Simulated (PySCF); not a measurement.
Cartesian coordinates in Å; atom numbers follow the order of the lines, from 1:
```xyz
21

C     3.546    0.864   -0.829
C     2.688   -0.371   -0.744
O     1.379    0.029   -0.345
C     0.469   -0.942   -0.233
O     0.709   -2.104   -0.443
C    -0.866   -0.423    0.178
C    -1.904   -1.344    0.350
C    -3.166   -0.899    0.731
C    -3.401    0.459    0.941
C    -2.355    1.359    0.763
F    -2.576    2.657    0.960
C    -1.088    0.941    0.385
H     3.605    1.369    0.146
H     3.138    1.575   -1.562
H     4.565    0.594   -1.140
H     3.077   -1.098   -0.012
H     2.621   -0.898   -1.709
H    -1.695   -2.401    0.178
H    -3.980   -1.613    0.868
H    -4.382    0.835    1.239
H    -0.286    1.668    0.254
```

PySCF calculation with PBE0-D3(BJ)/def2-SVP geometry, J couplings at B3LYP/pcJ-1 (spin–dipole term only in couplings to heteroatoms) and shielding tensors at KT2/pcSseg-2 (GIAO); averaged over atoms made equivalent by symmetry, fast rotation or ring inversion, one computed conformer, relativity neglected, no solvent.

Task: List the cross peaks expected in HSQC, COSY and HMBC spectra.

Result: 

HSQC (one-bond C–H):
| δH | δC | ¹J(C,H) (Hz) |
| --- | --- | --- |
| 8.04 (H18) | 124.2 (C7) | 176 |
| 7.72 (H21) | 114.5 (C12) | 174 |
| 7.34 (H19) | 128.1 (C8) | 170 |
| 7.10 (H20) | 118.1 (C9) | 170 |
| 4.24 (H16/H17) | 64.1 (C2) | 152 |
| 1.39 (H13/H14/H15) | 15.2 (C1) | 134 |

COSY cross peaks (|J| ≥ 2 Hz):
| δH | δH | abs. J (Hz) | bonds |
| --- | --- | --- | --- |
| 8.04 (H18) | 7.34 (H19) | 8.7 | 3 |
| 7.72 (H21) | 7.10 (H20) | 2.6 | 4 |
| 7.34 (H19) | 7.10 (H20) | 9.2 | 3 |
| 4.24 (H16/H17) | 1.39 (H13/H14/H15) | 8.2 | 3 |

HMBC (two and three bonds, |J| ≥ 2.5 Hz):
| δH | δC [abs. J in Hz] |
| --- | --- |
| 8.04 (H18) | 162.4 (C4) [4.5], 118.1 (C9) [9.1], 114.5 (C12) [6.9] |
| 7.72 (H21) | 166.2 (C10) [4.6], 162.4 (C4) [4.9], 124.2 (C7) [6.3], 118.1 (C9) [4.6] |
| 7.34 (H19) | 166.2 (C10) [11.2], 131.6 (C6) [9.2] |
| 7.10 (H20) | 166.2 (C10) [4.5], 124.2 (C7) [8.1], 114.5 (C12) [4.5] |
| 1.39 (H13/H14/H15) | 64.1 (C2) [3.5] |

References, each an isolated molecule treated in the same way: ¹H (σref 31.18) and ¹³C (σref 182.28) vs TMS.

Common functionals overestimate the size of one-bond C–F couplings by tens of Hz; these are unscaled. Unscaled 3J(H,H) at this level run about 10 % above measured values. Shifts are as computed. Against solution values, carbons near 30 ppm lie about +3 ppm off and those near 130 ppm about -1 ppm. Of 1211 compounds with measured shifts, 218 miss one by over three times the rms of a fit or turn the order of signals round; such compounds aren't used in these exercises.

Wall times with 21 atoms in the input: B3LYP/pcJ-1 indirect spin-spin coupling, 3.4 min; KT2/pcSseg-2 NMR shielding, 6.2 min. They ran on 2 threads of AMD EPYC. This isn't a like-for-like benchmark. The hosts were shared with other jobs.
